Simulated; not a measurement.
Input (r2SCANh/def2-TZVPD):

Input:
```yaml
crystal:
  periodic: [false, false, false]
  atoms:
    - {symbol: C, position_ang: [-1.04781679, 0.10932284, -0.37262433]}
    - {symbol: Si, position_ang: [0.55917462, -0.05617424, 0.25288161]}
    - {symbol: H, position_ang: [-1.75364330, -0.72226473, -0.31024367]}
    - {symbol: H, position_ang: [-1.53931018, 1.08500344, -0.38271922]}
    - {symbol: H, position_ang: [1.75140953, -0.23223646, -0.61163372]}
basis:
  gaussian:
    orbitals: def2-TZVPD
hamiltonian:
  xc: {name: r2SCANh}
total_charge: 1
output: {forces: true}
```

Output:

```
WARN dft: RAYON_NUM_THREADS=1 ignored (pool sized by the plan → 1); use --threads N
Functional definition: r2SCANh
integrals: 0.02 GiB planned
602 factors; their error is unknown
mean field: 0.29 GiB planned
mean field evaluation 1: about -8928.9659 eV, gradient 8.9e1 eV
mean field evaluation 2: about -8840.1890 eV, gradient 1.4e2 eV
mean field evaluation 4: about -8949.3924 eV, gradient 2.2e1 eV
mean field evaluation 8: about -8951.0868 eV, gradient 2.3e-1 eV
mean field evaluation 16: about -8951.0767 eV, gradient 3.3e-4 eV
mean field -8951.07665139 eV, -328.9459996809 hartree, gradient 8.3e-6 eV, S^2 0.000000; 0 other end points of the search recorded, 0 dependent functions left out
the calculation of the forces begins
reference -8951.07666009 eV, -328.9460000006 hartree; 11, 11 occupied and 96, 96 virtual orbitals, 602 factors
Total energy: -8951.07666009 eV, -328.9460000006 hartree
Atom 0 at    -1.047817     0.109323    -0.372624 Å, force     0.256498    -0.025482     0.123110 eV/Å
Atom 1 at     0.559175    -0.056174     0.252882 Å, force    -0.284095     0.026805    -0.171751 eV/Å
Atom 2 at    -1.753643    -0.722265    -0.310244 Å, force    -0.003504     0.006450     0.006640 eV/Å
Atom 3 at    -1.539310     1.085003    -0.382719 Å, force    -0.004851    -0.004909     0.007095 eV/Å
Atom 4 at     1.751410    -0.232236    -0.611634 Å, force     0.035953    -0.002864     0.034906 eV/Å
Dipole moment:     0.144963    -0.016245     0.023611 e Å
```
